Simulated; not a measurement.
The thallium ion Tl45+, 36 electrons, occupied as [Ar] 3d10 4s1.75 4p6 4f0.25 (fractional occupations, a model configuration). All-electron calculation, scalar-relativistic Kohn-Sham, PBE, spin-polarised, spherical densities, finite nucleus; open shells are filled with parallel spins first (spin-orbit coupling, left out, can overturn this in heavy ions); Fermi nuclear charge, rms radius 5.4759 fm. Program: a radial shooting solver on a logarithmic mesh with Libxc functionals.

Radial electron density D(r) = 4 pi r^2 rho(r):

| r (bohr) | D(r) (e/bohr) | spin D(r) |
|---|---|---|
| 0.002048 | 31.30 | 0.0334 |
| 0.002309 | 36.40 | 0.0385 |
| 0.002603 | 42.09 | 0.0440 |
| 0.002935 | 48.37 | 0.0499 |
| 0.003309 | 55.21 | 0.0560 |
| 0.003731 | 62.53 | 0.0621 |
| 0.004207 | 70.20 | 0.0680 |
| 0.004743 | 78.05 | 0.0733 |
| 0.005348 | 85.84 | 0.0776 |
| 0.005981 | 92.79 | 0.0801 |
| 0.006744 | 99.59 | 0.0809 |
| 0.007604 | 105.3 | 0.0789 |
| 0.008573 | 109.7 | 0.0739 |
| 0.009666 | 112.4 | 0.0655 |
| 0.0109 | 113.2 | 0.0540 |
| 0.01229 | 112.2 | 0.0400 |
| 0.01385 | 109.7 | 0.0250 |
| 0.01562 | 106.4 | 0.0112 |
| 0.01761 | 103.1 | 0.00183 |
| 0.01986 | 101.0 | 0.000249 |
| 0.02239 | 101.2 | 0.00978 |
| 0.02525 | 104.8 | 0.0325 |
| 0.02824 | 111.4 | 0.0650 |
| 0.03184 | 121.3 | 0.108 |
| 0.0359 | 132.8 | 0.152 |
| 0.04047 | 143.4 | 0.183 |
| 0.04563 | 150.3 | 0.191 |
| 0.05145 | 151.2 | 0.167 |
| 0.05801 | 145.5 | 0.114 |
| 0.06541 | 134.6 | 0.0507 |
| 0.07375 | 122.3 | 0.00942 |
| 0.08315 | 113.3 | 0.0257 |
| 0.09375 | 111.5 | 0.120 |
| 0.1057 | 117.5 | 0.280 |
| 0.1192 | 127.6 | 0.453 |
| 0.1333 | 134.7 | 0.566 |
| 0.1503 | 133.4 | 0.595 |
| 0.1695 | 119.8 | 0.557 |
| 0.1911 | 96.70 | 0.550 |
| 0.2154 | 71.59 | 0.697 |
| 0.2429 | 52.29 | 1.04 |
| 0.2739 | 42.21 | 1.48 |
| 0.3088 | 38.80 | 1.81 |
| 0.3482 | 36.38 | 1.84 |
| 0.3925 | 30.79 | 1.56 |
| 0.4426 | 21.97 | 1.08 |
| 0.499 | 12.80 | 0.613 |
| 0.5582 | 6.328 | 0.299 |
| 0.6293 | 2.356 | 0.112 |
| 0.7096 | 0.6733 | 0.0335 |
| 0.8 | 0.1437 | 0.00782 |
| 0.902 | 0.02224 | 0.00140 |
| 1.017 | 0.002412 | 0.000188 |
| 1.147 | 0.0001767 | 0.0000183 |

D(r) has 3 maxima, at r = 0.0108, 0.0494, 0.140 bohr, and minima at 0.0208, 0.0908 bohr, inside which lie 1.87, 10.89 electrons.

Run time: the run behind this took 0.22 s of wall time on one thread (processor not recorded).
